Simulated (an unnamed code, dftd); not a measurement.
Species: C3H8O, charge 0, singlet. C3H8O (SMILES CCCO).
B3LYP-D3(BJ)/def2-TZVP minimum from the unnamed code:
```
C
H 1 1.0931
H 1 1.0931 2 106.71
C 1 1.5158 2 108.50 3 116.72
H 4 1.0982 1 109.76 2 -178.75
H 4 1.0982 5 107.60 1 119.40
O 4 1.4257 5 110.66 6 121.00
H 7 0.9622 4 108.88 5 -59.59
C 1 1.5259 2 110.31 3 -119.84
H 9 1.0907 1 111.06 2 58.82
H 9 1.0927 10 107.62 1 -122.12
H 9 1.0927 10 107.62 11 -115.77
```
Charge 0, spin multiplicity 1.

Quantity: enthalpy of formation at 298 K (by atomisation, with harmonic B3LYP-D3(BJ) thermal terms and the atoms' measured values of the G2/97 table; no spin-orbit terms), in kcal/mol. UHF or UKS for unpaired electrons; spin-orbit terms are left out. Cores are frozen in correlated methods. Rows without X2C or -DK are non-relativistic. CBS(X,Y): correlation extrapolated as X^-3, Hartree-Fock from the larger set. A bracket is a step between two methods taken in the basis named. The functionals are non-relativistic, so their misses hold any scalar relativity. '+ core + X2C': CCSD(T) terms for core correlation (cc-pwCVTZ) and scalar relativity (cc-pVTZ-DK). Where a partner has so few electrons that a lower coupled-cluster level is exact, that level stands in.

Measured: -61.0 kcal/mol, -255.1 kJ/mol (CRC Handbook, as tabulated in the package chemicals); atomic spin-orbit terms, which the calculations lack, would raise the computed values.

```csv
level,program,enthalpy of formation at 298 K (kcal/mol),error against that value
r2SCAN/def2-TZVPD,unnamed code,-57.8,3.2
r2SCANh-D4/def2-TZVPD,unnamed code + dftd4,-53.7,7.3
MP2/cc-pVTZ,unnamed code,-45.9,15.1
MP2/cc-pVQZ,unnamed code,-61.6,-0.6
CCSDT(Q)/cc-pVDZ,unnamed code,17.1,78.1
"CCSD(T)/CBS(cc-pVTZ,cc-pVQZ) + [CCSDT(Q) - CCSD(T)]/cc-pVDZ + core + X2C",unnamed code,-62.8,-1.8
```
